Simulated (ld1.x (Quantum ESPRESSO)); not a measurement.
Building the TM potential for U (LDA (PZ), scalar-relativistic).

U, norm-conserving Troullier–Martins (Kleinman–Bylander form), made with ld1.x (Quantum ESPRESSO) 7.5 (LDA (PZ), scalar-relativistic). Core [Rn], reference 5f3 6d1 7s0 7p0 (charge +2). Waves: 7p (bound, empty): rc 3.35 bohr; 6d (bound): rc 4.10 bohr; 5f (bound): rc 1.45 bohr; 7s (bound, empty): rc 3.30 bohr. Local part: the s channel. Core correction: a·sin(br)/r model core inside 0.90 bohr.

What the tests gave:

| Quantity | Value |
| --- | --- |
| Cutoffs needed | 100 Ry and 120 Ry (the cutoffs (Ry, on a coarse ladder) from which the occupation-weighted sum of valence levels, in a spherical-Bessel basis at the reference potential, stays within 10 and 1 mRy of its value at 400 Ry) |
| Ghost test | no extra level below or beside the all-electron valence levels (p, d, f, s tested) (spherical-Bessel basis up to 400 Ry, 20 bohr box) |
| Configuration tests | 5 of 9 tests not solved or not reliable; not counted: 5f3 6d0 7s0 7p0 (solver errors, printed error -135 meV); 5f2 6d2 7s1 7p0 (solver errors, printed error -611 meV); 5f3 6d1 7s0 7p0 (spin-polarised) (solver errors, printed error +62 meV) |

Generation and tests took about 2.1 s on one core of a shared server CPU.
